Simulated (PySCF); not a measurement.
B(F)(Cl)2(NH3) (BCl₂FH₃N), SMILES FB(Cl)Cl.N (of its parts, which are bonded in the computed structure), neutral, multiplicity 1.

The structure is a stationary point at TPSSh-D3(BJ)/def2-SVP.

Computed with ωB97X/def2-TZVP run with PySCF.

Symmetry labels are those of the subgroup Cs that the program uses (full group Cs).

Computed valence orbital energies around the gap with their symmetry:
| orbital | symmetry | energy (eV) |
|---|---|---|
| HOMO−7 | A" | -15.33 |
| HOMO−6 | A' | -15.09 |
| HOMO−5 | A' | -13.31 |
| HOMO−4 | A" | -12.38 |
| HOMO−3 | A' | -11.52 |
| HOMO−2 | A' | -11.31 |
| HOMO−1 | A" | -11.04 |
| HOMO | A" | -10.60 |
| LUMO | A' | 1.79 |
| LUMO+1 | A" | 3.55 |
| LUMO+2 | A' | 3.63 |
| LUMO+3 | A' | 4.54 |
